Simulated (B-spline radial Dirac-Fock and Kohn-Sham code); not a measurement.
**Form factor and incoherent scattering function of Bk²³⁺**

System: berkelium as Bk²³⁺, configuration [Xe] 4f14 5d6.

Model: Dirac-Fock densities. Program: an atomic code on a B-spline grid. f₀ is the Fourier transform of the spherical electron density, S the Waller-Hartree incoherent function, and s = sin θ/λ.

```
s (Å⁻¹)      f₀       S
      0  74.000   0.000
   0.04  73.870   0.108
   0.05  73.797   0.168
   0.07  73.603   0.328
   0.08  73.483   0.427
    0.1  73.195   0.662
   0.12  72.846   0.944
   0.15  72.213   1.450
   0.19  71.174   2.262
   0.23  69.934   3.207
   0.28  68.135   4.528
   0.35  65.247   6.546
   0.42  62.061   8.650
   0.52  57.278  11.650
   0.64  51.618  15.126
   0.79  45.226  19.241
   0.97  38.898  23.793
   1.19  32.887  28.589
   1.46  27.185  33.349
   1.79  21.840  38.152
    2.2  17.335  43.321
   2.71  14.200  48.819
   3.33  11.895  54.011
```

f₀ starts at the number of electrons, 74, and has fallen to half at s ≈ 1.04 Å⁻¹. The sum of ⟨r²⟩ over the electrons is 11.05 bohr².

Values without a named source are computed, but for edge energies of neutral atoms, which are taken from tables.
